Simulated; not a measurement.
Values are calculated unless marked as measured or tabulated.
Zr4+, configuration [Ar] 3d8 4s2 4p6 5s2 (not the ground configuration). Code: a radial shooting solver on a logarithmic mesh with Libxc functionals. Model: Dirac Kohn-Sham, BP86, spin-unpolarised, spherical densities, point nucleus; open shells fill j = l - 1/2 first.

Radial electron density D(r) = 4 pi r^2 rho(r):

r (bohr),D(r) (e/bohr)
0.003309,5.774
0.004378,9.055
0.005747,13.66
0.007604,20.11
0.01006,28.26
0.01321,37.06
0.01747,45.32
0.02293,50.18
0.03035,50.02
0.04015,45.71
0.0527,42.80
0.06973,47.27
0.09153,57.35
0.1211,61.32
0.1602,50.14
0.2103,36.81
0.2783,37.94
0.3653,43.40
0.4833,32.96
0.6395,16.12
0.8394,10.64
1.111,9.593
1.458,5.422
1.929,2.262
2.552,1.269
3.35,0.4776
4.432,0.06051
5.818,0.002330

D(r) has 3 maxima, at r = 0.0261, 0.114, 0.362 bohr, and minima at 0.0527, 0.235 bohr, inside which lie 2.06, 10.98 electrons.

Timing: the calculation behind this needed 0.13 s (wall time) on one thread (processor not recorded).
